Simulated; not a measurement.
Input (PBE0/def2-TZVPD):

Input:
```yaml
crystal:
  periodic: [false, false, false]
  atoms:
    - {symbol: Al, position_ang: [-0.00000000, -0.00000000, -2.06753599]}
    - {symbol: I, position_ang: [0.00000000, 0.00000000, 0.50713147]}
basis:
  gaussian:
    orbitals: def2-TZVPD
hamiltonian:
  xc: {name: PBE0}
total_charge: -1
magnetization: {spin_polarized: true, initial_magnetization: 1}
```

Output:

```
Functional definition: PBE0
integrals: 0.03 GiB planned
753 factors; their error is unknown
mean field: 0.40 GiB planned
mean field evaluation 1: about -14695.1284 eV, gradient 1.5e1 eV
mean field evaluation 2: about -14695.0743 eV, gradient 1.7e1 eV
mean field evaluation 4: about -14696.6688 eV, gradient 7.9e-1 eV
mean field evaluation 8: about -14696.9214 eV, gradient 6.6e-2 eV
mean field evaluation 16: about -14696.9214 eV, gradient 2.6e-5 eV
mean field evaluation 32: about -14695.7749 eV, gradient 1.3e-3 eV
mean field -14696.92141304 eV, -540.1018999980 hartree, gradient 2.6e-5 eV, S^2 0.759013; 7 other end points of the search recorded, 0 dependent functions left out
reference -14696.92144285 eV, -540.1019010937 hartree; 20, 19 occupied and 82, 83 virtual orbitals, 753 factors
Total energy: -14696.92144285 eV, -540.1019010937 hartree
```

This state (charge -1, doublet) is run at the relaxed geometry of the species with charge 0 and multiplicity 1.
